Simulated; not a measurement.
O (SMILES [O+]), charge +1, quartet.

The input:
Input:
```yaml
crystal:
  periodic: [false, false, false]
  atoms:
    - {symbol: O, position_ang: [0.00000000, 0.00000000, 0.00000000]}
basis:
  gaussian:
    orbitals: aug-pcseg-1.json
total_charge: 1
magnetization: {spin_polarized: true, initial_magnetization: 3}
correlation: {method: mp2}
```
The basis file holds aug-pcseg-1 in the JSON format of the Basis Set Exchange.

Q: What is the computed SCF-reference <S^2> (MP2/aug-pcseg-1)?

A: 3.755

Q: What is the computed MP2 correlation energy (MP2/aug-pcseg-1)?

A: -0.0673 Eh

Q: Predict the number of basis functions from MP2/aug-pcseg-1.

A: 23

Q: Give the total energy at the level MP2/aug-pcseg-1.

A: -74.3904 Eh
